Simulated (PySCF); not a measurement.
C2H10GeO2Si.
Atom-mapped SMILES: `[CH3:1][O:2][SiH2:3][CH2:4][O:5][GeH3:6]` (hydrogens: H7, H8, H9 on C1; H10, H11 on Si3; H12, H13 on C4; H14, H15, H16 on Ge6)

Method: PBE0-D3(BJ)/def2-SVP geometry optimisation, gas phase in PySCF; density fitting, grid level 1; the optimiser is geomeTRIC in internal coordinates, started from a GFN2-xTB structure.

The end geometry, which sets the zero of energy:
```
atom  x, y, z in Å
C1      2.7950   -0.6613   -0.1312
O2      2.3316    0.5116    0.4719
Si3     0.7775    1.0983    0.3157
C4     -0.5220    0.0131    1.1671
O5     -1.7689    0.6372    0.9159
Ge6    -2.9646   -0.1425   -0.1557
H7      3.8937   -0.6889   -0.0654
H8      2.4067   -1.5686    0.3687
H9      2.5201   -0.7215   -1.2017
H10     0.7807    2.4509    0.9315
H11     0.3995    1.1805   -1.1334
H12    -0.4754   -1.0353    0.8075
H13    -0.3473   -0.0368    2.2575
H14    -4.1431    0.8347   -0.2000
H15    -2.3349   -0.3583   -1.5473
H16    -3.3541   -1.5049    0.4554
```

Problem. These geometries come from the run, each turned onto the end geometry. Order them by energy, lowest first.
A.
```
atom  x, y, z in Å
C1      2.7411   -0.7252   -0.0320
O2      2.2819    0.4758    0.5297
Si3     0.7604    1.0691    0.1530
C4     -0.5156    0.0936    1.1722
O5     -1.8482    0.5446    1.1059
Ge6    -2.9613   -0.1027   -0.1409
H7      3.8112   -0.8385    0.2007
H8      2.2148   -1.6084    0.3757
H9      2.6293   -0.7401   -1.1329
H10     0.7278    2.5038    0.5445
H11     0.5520    0.9263   -1.3247
H12    -0.4156   -0.9947    0.9640
H13    -0.1906    0.2119    2.2227
H14    -4.3570    0.3526    0.3058
H15    -2.6128    0.4824   -1.5262
H16    -2.8227   -1.6423   -0.1609
```
B.
```
atom  x, y, z in Å
C1      2.9031   -0.5878    0.0962
O2      2.1356    0.5788    0.1034
Si3     0.4992    0.7290   -0.1485
C4     -0.4404   -0.2375    1.1933
O5     -1.8291   -0.0316    1.3013
Ge6    -2.9649    0.2389   -0.0517
H7      3.9259   -0.3434    0.4223
H8      2.5079   -1.3599    0.7820
H9      2.9666   -1.0322   -0.9142
H10     0.2037    2.1853   -0.0742
H11     0.1112    0.1999   -1.4991
H12    -0.2207   -1.3184    1.0610
H13     0.0227    0.0401    2.1590
H14    -4.3034    0.4731    0.6535
H15    -2.5161    1.4743   -0.8590
H16    -3.0069   -1.0005   -0.9686
```
C.
```
atom  x, y, z in Å
C1      2.8277   -0.6751   -0.1190
O2      2.3298    0.4799    0.4907
Si3     0.7807    1.0622    0.3012
C4     -0.5388    0.0330    1.1929
O5     -1.7777    0.6532    0.8952
Ge6    -2.9813   -0.1191   -0.1723
H7      3.9276   -0.6631   -0.0665
H8      2.4779   -1.5949    0.3857
H9      2.5407   -0.7439   -1.1858
H10     0.7791    2.4409    0.8564
H11     0.4263    1.0670   -1.1561
H12    -0.5007   -1.0343    0.8934
H13    -0.3875    0.0470    2.2874
H14    -4.2340    0.7562   -0.0490
H15    -2.4516   -0.1402   -1.6216
H16    -3.2237   -1.5607    0.3240
```
D.
```
atom  x, y, z in Å
C1      2.9726   -0.5082    0.1242
O2      2.0716    0.5534    0.0333
Si3     0.4739    0.5834   -0.2332
C4     -0.4673   -0.3288    1.1575
O5     -1.8647   -0.0771    1.2387
Ge6    -2.9794    0.3280   -0.0269
H7      3.9297   -0.1067    0.4600
H8      2.6295   -1.2611    0.8370
H9      3.1049   -0.9802   -0.8523
H10     0.2851    2.0271   -0.1953
H11     0.0979   -0.0524   -1.5079
H12    -0.3221   -1.4150    1.0691
H13    -0.0572   -0.0404    2.1336
H14    -4.2248    0.4560    0.7801
H15    -2.5800    1.6048   -0.7124
H16    -3.0750   -0.7745   -1.0491
```
E.
```
atom  x, y, z in Å
C1      2.8308   -0.7057   -0.0947
O2      2.2908    0.4369    0.4993
Si3     0.7544    1.0341    0.2549
C4     -0.5620    0.0712    1.2189
O5     -1.8172    0.6720    0.9592
Ge6    -2.9657   -0.0847   -0.1780
H7      3.9255   -0.6888    0.0231
H8      2.4572   -1.6349    0.3748
H9      2.6086   -0.7617   -1.1773
H10     0.7702    2.4505    0.7072
H11     0.3986    0.9611   -1.2013
H12    -0.5395   -1.0082    0.9616
H13    -0.3518    0.1211    2.3030
H14    -4.3125    0.5797    0.1234
H15    -2.5206    0.1655   -1.6319
H16    -2.9724   -1.5999    0.1143
```

Solution. C (0.003 eV), E (0.008 eV), A (0.048 eV), B (0.098 eV), D (0.356 eV).

In the order of the answer:

| step | E above end (eV) | largest force (eV/Å) | rms force component (eV/Å) | rms distance from end (Å) | rms bond change (Å) | bond most changed (Å) |
| --- | --- | --- | --- | --- | --- | --- |
| 13 | 0.003 | 0.06 | 0.017 | 0.110 | 0.001 | O2–Si3 -0.003 |
| 10 | 0.008 | 0.05 | 0.014 | 0.251 | 0.001 | O2–Si3 -0.002 |
| 6 | 0.048 | 0.38 | 0.084 | 0.408 | 0.004 | C4–O5 -0.008 |
| 2 | 0.098 | 0.17 | 0.041 | 0.886 | 0.003 | C4–O5 -0.009 |
| 0 | 0.356 | 1.48 | 0.460 | 0.997 | 0.028 | O5–Ge6 -0.050 |

The cost below is that of the whole optimisation. Time: 4.4 min wall; peak memory 0.72 GiB. Hardware: one thread of an Arm Neoverse N1, on a shared host.
